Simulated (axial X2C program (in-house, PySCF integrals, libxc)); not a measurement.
How long does FrBe take?

A bond scan computed with an in-house all-electron X2C program for linear molecules (integrals from PySCF). Basis: Fr dyall-cv3z [16s18p12d6f1g], Be dyall-cv3z [8s8p3d1f] (cores contracted in-house).

Input:
```json
{
 "zs": [
  87,
  4
 ],
 "q": 0,
 "bas": [
  "dyall-cv3z",
  "dyall-cv3z"
 ],
 "levels": [
  "PBE0",
  "HF",
  "PW91"
 ],
 "cc": true,
 "r0": 3.25,
 "thr": -2.0,
 "nmax": 90,
 "npts": 10,
 "nst": 2,
 "ntry": 6
}
```
```bash
python so2c.py task.json out
```

Keys: zs atomic numbers; q charge; bas basis sets; levels methods; cc coupled cluster on or off; r0 starting distance in Å; thr threshold in hartree for freezing inner shells (an s shell follows its p shell); nmax most natural virtual spinors; npts points on the curve; nst determinants followed; ntry starts of the search. HF also brings MP2.

Hardware: 1 thread of Arm Neoverse V1, with other jobs on the host.

Wall time of one point of each curve, integrals apart:

```tsv
Hamiltonian	level	points	seconds a point
spin-free	PBE0	10	0.88
spin-free	HF	10	0.78
spin-free	CCSD(T) (11 electrons, 90 virtuals)	7	7.1
spin-free	PW91	10	0.46
2c	PBE0	10	1.4
2c	HF	10	1.9
2c	CCSD(T) (11 electrons, 90 virtuals)	7	8.7
2c	PW91	10	0.5
```

The rest:

Search with its distance optimisation 56 s, atoms 8.1 s, whole task 240 s. Coupled cluster runs on the points near the minimum only. The program drops outer points, and coupled cluster, when its time limit (not in the input) nears; MP2, further determinants and curves that did not converge are not in the table.
